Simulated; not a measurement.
The numbers below are computed, except where a source is named.
Ionisation of neutral seaborgium, [Rn] 5f14 6d4 7s2, to [Rn] 5f14 6d3 7s2 as the strength of local exchange is varied. Code: a radial shooting solver on a logarithmic mesh with Libxc functionals. Model: non-relativistic Kohn-Sham, Slater X-alpha exchange (alpha = 2/3 is LDA exchange), no correlation, spin-polarised, spherical densities, point nucleus; open shells are filled with parallel spins first (spin-orbit coupling, left out, can overturn this in heavy ions); relativity is left out, which matters for an element this heavy.

alpha  E(Sg) (hartree)  exchange (hartree)  IE (eV)  -e of the level emptied (eV)  <r> of it (bohr)
0.586      -35842.9161           -461.7967    9.461                    5.530 (6d)             2.202
0.667      -35906.8073           -526.6041   10.539                    6.493 (6d)             2.152
0.742      -35966.0714           -586.8211   11.579                    7.431 (6d)             2.109
0.745      -35968.4441           -589.2340   11.621                    7.469 (6d)             2.107
0.91       -36099.1907           -722.4385   14.048                    9.688 (6d)             2.022
0.926      -36111.8952           -735.4072   14.293                    9.914 (6d)             2.014
0.986      -36159.5782           -784.1209   15.227                   10.778 (6d)             1.987
?          -36121.4266           -745.1396   14.478                   10.085 (6d)             2.009

Which alpha was used in the last row?

Answer. alpha = 0.938. NIST Atomic Spectra Database: 7.8 +/- 0.5 eV (semi-empirical). The central value is not met in this range of alpha. Relativity is left out here, which matters for elements this heavy. Open shells are spherical and high-spin; term and fine-structure splittings are not resolved.

Time and hardware: 16 timed runs behind this took 0.19 to 0.21 s of wall time each (median 0.2 s), on one thread (processor not recorded).
